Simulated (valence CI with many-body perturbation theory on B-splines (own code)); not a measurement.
# Pa LX: magnetic and hyperfine properties of the levels

Computed by valence CI with perturbative core correlation (CI+MBPT): four valence electrons over a frozen Dirac-Fock core [Ar] 3d10, a basis of 11 s, 11 p, 10 d, 8 f, 5 g, 2 h functions for each j, with the one-electron correlation potential Σ1, the two-electron term Σ2, the three-electron term Σ3, Breit, model QED; selected CI, second order for the rest, scaled by the run's own slope (own B-spline code, finite nucleus).

The last digits are not significant, and no measured levels were compared; by estimate large intervals hold to a few tenths of a per cent, small ones and those within an open d or f shell to about a per cent. Among the levels kept, up to 430 cm⁻¹ of a level comes from second order outside the variational space, and about a tenth of that is noise between levels of different J, which matters for small intervals.

A/g_I is the dipole constant over the nuclear g factor μ/I (μ in nuclear magnetons, uniformly magnetised nucleus), B/Q the quadrupole constant per barn. Both hold the static response of the core; the bare values leave it out. Large factors of s and p1/2 electrons are usually good to 5 to 10 %; those of open d and f shells near neutrality can be off by tens of per cent, and small factors of p3/2, d and f electrons come from cancelling terms and can be off by a factor of two or in sign, in half-filled shells by more. B is blank for J = 1/2, where it vanishes, and for nearly pure S terms. Energies count from the lowest level. Levels with J = 0 are left out.

Levels are named by their leading jj configuration (3d3/2^4 stands for four electrons in 3d with j = 3/2), which in mixed levels can hold well under half, so a name can repeat and another be missing. Letters in brackets count levels of one name in rising energy.

```
                         Level  E (eV)      g  A/g_I (MHz)  A/g_I bare  B/Q (MHz/b)  B/Q bare
        (4s^2 4p1/2 4p3/2) J=1  287.51  1.493      -273000     -268000       143000    140000
        (4s^2 4p1/2 4p3/2) J=2  293.19  1.164       540000      525000       270000    263000
        (4s 4p1/2^2 4p3/2) J=2  431.25  1.521      1340000     1310000       273000    266000
        (4s 4p1/2^2 4p3/2) J=1  450.68  1.104     -1050000    -1020000       163000    159000
        (4s^2 4p1/2 4d3/2) J=2  501.77  0.755       492000      481000        59300     58700
        (4s^2 4p1/2 4d3/2) J=1  527.55  0.844      -392000     -380000        28200     27900
        (4s^2 4p1/2 4d5/2) J=2  575.12  1.287      -238000     -230000        38000     37600
        (4s^2 4p1/2 4d5/2) J=3  576.46  1.108       318000      310000        41200     40900
            (4s^2 4p3/2^2) J=2  585.13  1.319       136000      131000        17000     16600
        (4s 4p1/2^2 4d3/2) J=1  647.16  0.456     -1170000    -1130000        25900     25600
        (4s 4p1/2^2 4d3/2) J=2  652.50  1.124      1280000     1250000        49500     49100
    (4s 4p1/2 4p3/2^2) J=2 [a]  712.85  1.551       852000      828000        55000     53600
        (4s 4p1/2^2 4d5/2) J=3  716.90  1.341       845000      824000        43600     43100
        (4s 4p1/2 4p3/2^2) J=3  725.12  1.320      1200000     1170000         7890      7790
        (4s 4p1/2^2 4d5/2) J=2  727.76  1.032      -776000     -753000        32100     31900
    (4s 4p1/2 4p3/2^2) J=1 [a]  743.28  1.299      1370000     1330000      -203000   -198000
    (4s 4p1/2 4p3/2^2) J=2 [b]  745.06  1.084       -10700      -11000       -26900    -26300
    (4s 4p1/2 4p3/2^2) J=1 [b]  747.05  1.343       486000      472000       153000    149000
        (4s^2 4p1/2 4f5/2) J=3  806.00  0.818       299000      293000        16900     15200
        (4s^2 4p3/2 4d3/2) J=2  811.14  1.051        70100       68500        -9900     -9620
        (4s^2 4p3/2 4d3/2) J=3  813.33  1.083       112000      109000       318000    311000
        (4s^2 4p3/2 4d3/2) J=1  813.74  1.101       119000      117000      -134000   -131000
        (4s^2 4p1/2 4f5/2) J=2  814.35  0.876      -282000     -272000         6860      5720
        (4s^2 4p1/2 4f7/2) J=3  829.46  1.196      -196000     -190000         7590      5520
        (4s^2 4p1/2 4f7/2) J=4  829.80  1.079       229000      224000         6060      3770
        (4s^2 4p3/2 4d5/2) J=4  857.47  1.242        66900       65400       345000    337000
        (4s^2 4p3/2 4d5/2) J=2  864.70  1.230        50000       49800      -188000   -183000
        (4s^2 4p3/2 4d5/2) J=3  880.78  1.206        72600       71200       -10600     -9820
        (4s^2 4p3/2 4d5/2) J=1  885.32  1.069       -32400      -28400        44800     43900
         (4p1/2^2 4p3/2^2) J=2  887.66  1.304       159000      154000        22700     22100
(4s 4p1/2 4p3/2 4d3/2) J=1 [a]  922.57  1.128       494000      481000      -133000   -130000
(4s 4p1/2 4p3/2 4d3/2) J=2 [a]  923.29  1.080       397000      387000       -53500    -52200
(4s 4p1/2 4p3/2 4d3/2) J=3 [a]  927.13  1.130       745000      725000        92700     90700
    (4s 4p1/2 4p3/2 4d3/2) J=4  938.45  1.159       911000      886000       275000    269000
```

**Question.** Take the isotope of mass number 231, with I = 3/2, μ = 1.99 μN and Q = -1.72 b. What is the hyperfine structure of (4s^2 4p1/2 4d5/2) J=3?

**Answer.** From the table A = 421000 MHz, B = -70900 MHz. Shifts from the centre of gravity in MHz: F = 3/2: -2570000, F = 5/2: -1460000, F = 7/2: 35400, F = 9/2: 1880000.

A run of the calculation behind this took 2.2 min of wall time on one thread of Arm Neoverse V2. The host was shared with other jobs.
